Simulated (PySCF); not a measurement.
C3H6ClFSi.
Geometry (PBE0-D3(BJ)/def2-SVP, Å), atoms numbered from 1 in this order:
```xyz
12
C3H6ClFSi angstrom
F      2.4447    0.1410    0.7597
Si     1.2156   -0.0015   -0.2907
Cl     2.0792   -0.1629   -2.1545
C     -0.1155   -1.2243    0.1732
C     -1.0735    0.0031    0.3257
C     -0.1771    1.2209   -0.0750
H      0.0465   -1.7973    1.0977
H     -0.4140   -1.9263   -0.6189
H     -1.4421    0.0992    1.3574
H     -1.9538   -0.0859   -0.3272
H     -0.5073    1.7456   -0.9829
H     -0.0392    1.9655    0.7228
```

The closed-shell ground state was solved at several levels (PySCF, density fitting, gas phase, non-relativistic).

```json
{"level": "PBE0/def2-SVPD", "basis functions": "182", "HOMO (eV)": "-8.50", "LUMO (eV)": "0.43", "gap (eV)": "8.93", "dipole (D)": "2.61"}
{"level": "HF/pcSseg-1", "basis functions": "146", "HOMO (eV)": "-11.73", "LUMO (eV)": "3.97", "gap (eV)": "15.70", "dipole (D)": "2.67"}
{"level": "PBE0/def2-TZVPD", "basis functions": "294", "HOMO (eV)": "-8.44", "LUMO (eV)": "0.15", "gap (eV)": "8.59", "dipole (D)": "2.48"}
{"level": "PBE0/6-31G*", "basis functions": "104", "HOMO (eV)": "-8.31", "LUMO (eV)": "0.87", "gap (eV)": "9.18", "dipole (D)": "2.74"}
{"level": "PBE/def2-SVPD", "basis functions": "182", "HOMO (eV)": "-7.17", "LUMO (eV)": "-0.45", "gap (eV)": "6.72", "dipole (D)": "2.56"}
```

**Question.** Estimate the row for PBE0/pcSseg-2, a basis of 314 functions; the other rows only guide the guess.

**Answer.** HOMO -8.47 eV, LUMO 0.40 eV, gap 8.87 eV, dipole 2.58 D.

**Question.** Over all these levels, which gives the widest orbital gap and which the narrowest?

**Answer.** HF/pcSseg-1 (Hartree–Fock, all exact exchange) has the widest, 15.70 eV, and PBE/def2-SVPD (GGA) the narrowest, 6.72 eV. Functional and basis both differ between the two, so the spread mixes both effects.

**Question.** How much does the basis alone move the frontier levels among the 4 PBE0 rows (the withheld one included)?

**Answer.** The HOMO by 0.19 eV and the LUMO by 0.72 eV. By rising basis size (HOMO, LUMO in eV): 6-31G* -8.31, 0.87; def2-SVPD -8.50, 0.43; def2-TZVPD -8.44, 0.15; pcSseg-2 -8.47, 0.40.

**Question.** How far do the dipole and the HOMO energy spread over the levels?

**Answer.** The dipole runs from 2.48 to 2.74 D (mean 2.61 D) and the HOMO from -11.73 to -7.17 eV.

Wall times with 12 atoms in the input: HF/pcSseg-1 NMR shielding, 11 s; TDDFT PBE0/6-31G*, 13 s; PBE0/pcSseg-2 NMR shielding, 49 s; TDDFT PBE0/def2-TZVPD, 66 s; TDDFT PBE/def2-SVPD, 1.9 min; TDDFT PBE0/def2-SVPD, 2.6 min. They ran on one thread of Arm Neoverse V1. The times give a sense of scale, and aren't a controlled comparison. The hosts were shared, so the times are rough.
